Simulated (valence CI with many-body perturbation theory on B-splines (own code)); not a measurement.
# Level structure of Db XLI

Method: valence CI with perturbative core correlation (CI+MBPT): five valence electrons over a frozen Dirac-Fock core [Kr] 4d10 4f14, radial functions for each j: 9 s, 9 p, 8 d, 6 f, 3 g, 1 h, with the one-electron correlation potential Σ1 (screened to all orders), the two-electron term Σ2, the three-electron term Σ3, Breit, model QED; selected single and double excitations, second order for the rest (own B-spline code, finite nucleus).

The last digits are not significant, and no measured levels were compared; by estimate large intervals hold to a few tenths of a per cent, small ones and those within an open d or f shell to about a per cent. The list stops below the first excitations out of the core. The start configuration was taken from a lighter ion of the sequence.

Levels 1 to 9 of 9, with energies above the lowest level, (5s^2 5p1/2^2 5p3/2) J=3/2. "Leading %" is the weight of the configuration and term that name the level; weights of strongly mixed levels are sums over their largest components and can fall short. In the jj column 3d3/2^4 stands for four electrons in 3d with j = 3/2. Lifetimes count E1, E2, E3, M1 and M2 decay at the calculated energies, and are blank where another channel may lead or the interval is too uncertain; long ones can be off by a factor of two.

```json
{"No.": "1", "Configuration": "5s²5p³", "Term": "²P°", "J": "3/2", "E (cm⁻¹)": "0", "Leading %": "49", "Leading jj": "5s^2 5p1/2^2 5p3/2 (100 %)", "Lifetime": ""}
{"No.": "2", "Configuration": "5s²5p²5d", "Term": "²D", "J": "3/2", "E (cm⁻¹)": "1180400", "Leading %": "42", "Leading jj": "5s^2 5p1/2^2 5d3/2 (99 %)", "Lifetime": "23.6 ps"}
{"No.": "3", "Configuration": "5s²5p³", "Term": "⁴S°", "J": "3/2", "E (cm⁻¹)": "1344400", "Leading %": "55", "Leading jj": "5s^2 5p1/2 5p3/2^2 (100 %)", "Lifetime": "23.1 ns"}
{"No.": "4", "Configuration": "5s²5p³", "Term": "²D°", "J": "5/2", "E (cm⁻¹)": "1377000", "Leading %": "99", "Leading jj": "5s^2 5p1/2 5p3/2^2 (99 %)", "Lifetime": "52.9 ns"}
{"No.": "5", "Configuration": "5s²5p³", "Term": "²P°", "J": "1/2", "E (cm⁻¹)": "1420900", "Leading %": "99", "Leading jj": "5s^2 5p1/2 5p3/2^2 (99 %)", "Lifetime": "31.2 ns"}
{"No.": "6", "Configuration": "5s²5p²5d", "Term": "²D", "J": "5/2", "E (cm⁻¹)": "1465400", "Leading %": "35", "Leading jj": "5s^2 5p1/2^2 5d5/2 (99 %)", "Lifetime": "1.86 ps"}
{"No.": "7", "Configuration": "5s5p⁴", "Term": "⁴P", "J": "5/2", "E (cm⁻¹)": "2121200", "Leading %": "68", "Leading jj": "5s 5p1/2^2 5p3/2^2 (97 %)", "Lifetime": "2.33 ps"}
{"No.": "8", "Configuration": "5s5p⁴", "Term": "²S", "J": "1/2", "E (cm⁻¹)": "2216000", "Leading %": "62", "Leading jj": "5s 5p1/2^2 5p3/2^2 (96 %)", "Lifetime": "1.04 ps"}
{"No.": "9", "Configuration": "5s5p⁴", "Term": "²P", "J": "3/2", "E (cm⁻¹)": "2223400", "Leading %": "48", "Leading jj": "5s 5p1/2^2 5p3/2^2 (94 %)", "Lifetime": "512 fs"}
```

The ionisation energy to 5s²5p² ³P0 of the next ion comes out as 1519.3 eV. All 9 levels together are meant to be complete up to 2434100 cm⁻¹.

The run behind this took 4.2 min on one thread of Arm Neoverse N1. The host was shared, so the time is rough.
